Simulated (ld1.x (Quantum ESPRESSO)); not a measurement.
## Logarithmic derivatives: hydrogen, TM

* Element: hydrogen
* Generator: ld1.x (Quantum ESPRESSO) 7.5
* Type: norm-conserving Troullier–Martins (Kleinman–Bylander form)
* Functional: PBEsol
* Relativity: scalar-relativistic
* Frozen core: none
* Valence charge: 1
* Reference configuration: 1s1
* Partial waves: 2p channel at 0.25 Ry: rc 0.70 bohr; 1s (bound): rc 0.90 bohr
* Local potential: the s channel
* Core correction: none

The phase is arctan(r·u′/u) with u = r·R(r), unwrapped; energies in Ry, scanned from -2 to 5 Ry. A pole is an energy at which the radial function vanishes at the test radius. The pseudo phase is shifted by a multiple of π to meet the all-electron one at the reference energy, and phase errors are pseudo minus all-electron; the curves can meet again beyond the range given. Levels narrower than the energy grid can be missing from the lists of poles.

Task: For each channel, where are the poles, and over which energies does the pseudopotential scatter like the atom?

Result:

```csv
channel,radius (bohr),reference energy (Ry),"poles, all-electron","poles, pseudo",unbroken range about the reference energy with phases within 0.05 rad,phase error 1 Ry above the reference energy (rad)
s,0.99,-0.47,none,none,the whole range,+0.001
p,0.99,0.25,none,none,the whole range,-0.000
```

Phases in the p channel:

```json
{"E (Ry)": "-2.00", "all-electron": "1.112", "pseudo": "1.112"}
{"E (Ry)": "-1.52", "all-electron": "1.092", "pseudo": "1.092"}
{"E (Ry)": "-1.04", "all-electron": "1.070", "pseudo": "1.070"}
{"E (Ry)": "-0.56", "all-electron": "1.045", "pseudo": "1.045"}
{"E (Ry)": "-0.08", "all-electron": "1.017", "pseudo": "1.017"}
{"E (Ry)": "0.40", "all-electron": "0.985", "pseudo": "0.985"}
{"E (Ry)": "0.88", "all-electron": "0.948", "pseudo": "0.948"}
{"E (Ry)": "1.36", "all-electron": "0.905", "pseudo": "0.905"}
{"E (Ry)": "1.84", "all-electron": "0.855", "pseudo": "0.855"}
{"E (Ry)": "2.32", "all-electron": "0.796", "pseudo": "0.796"}
{"E (Ry)": "2.80", "all-electron": "0.726", "pseudo": "0.725"}
{"E (Ry)": "3.28", "all-electron": "0.642", "pseudo": "0.641"}
{"E (Ry)": "3.76", "all-electron": "0.542", "pseudo": "0.539"}
{"E (Ry)": "4.24", "all-electron": "0.422", "pseudo": "0.418"}
{"E (Ry)": "4.72", "all-electron": "0.280", "pseudo": "0.274"}
```

The calculation behind this took 0.24 s of wall time on one thread (processor not recorded).
